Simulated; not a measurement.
Calculation: frozen-core SC-NEVPT2@CASSCF(2e,2o)/aug-cc-pVTZ // PBE0-D3(BJ)/def2-TZVPD.

Input:
```yaml
crystal:
  periodic: [false, false, false]
  atoms:
    - { symbol: Al, position_ang: [2.029953, 0.279539, 0.891561] }
    - { symbol: B, position_ang: [0.209278, 0.024257, 0.095567] }
    - { symbol: Si, position_ang: [-1.553688, -0.21621, -0.691285] }
    - { symbol: H, position_ang: [3.099358, -0.901655, 1.227986] }
    - { symbol: H, position_ang: [2.693651, 1.704496, 1.317003] }
    - { symbol: H, position_ang: [-2.670598, -0.334627, 0.317491] }
    - { symbol: H, position_ang: [-2.046469, 0.885267, -1.603365] }
    - { symbol: H, position_ang: [-1.761486, -1.441066, -1.55496] }
basis:
  gaussian: { orbitals: aug-cc-pVTZ }
correlation:
  method: sc_nevpt2
  active_space: { window: { electrons: 2, orbitals: 2 } }
total_charge: -1
magnetization:
  spin_polarized: false
  initial_magnetization: 2
```

Output:

```
Functional definition: HF
1462 factors; integrals over basis functions are off by at most 1.2e-3 eV
mean field evaluation 1: about -15192.8307 eV, gradient 1.6e1 eV
mean field evaluation 2: about -15192.8390 eV, gradient 1.6e1 eV
mean field evaluation 4: about -15193.2500 eV, gradient 9.2e0 eV
mean field evaluation 8: about -15194.9142 eV, gradient 1.1e0 eV
mean field evaluation 16: about -15194.9741 eV, gradient 1.1e-2 eV
mean field -15194.97413785 eV, -558.4050000424 hartree, gradient 2.6e-6 eV, S^2 2.000000; 1 other end points of the search recorded, 0 dependent functions left out
reference -15194.97413785 eV, -558.4050000424 hartree; 20, 18 occupied and 241, 243 virtual orbitals, 1462 factors
state -15194.97413785 eV, -558.4050000424 hartree
state -15194.97413785 eV, -558.4050000424 hartree; corrected -15203.46880228 eV, -558.7171732024 hartree
Total energy: -15203.46880228 eV, -558.7171732024 hartree
```
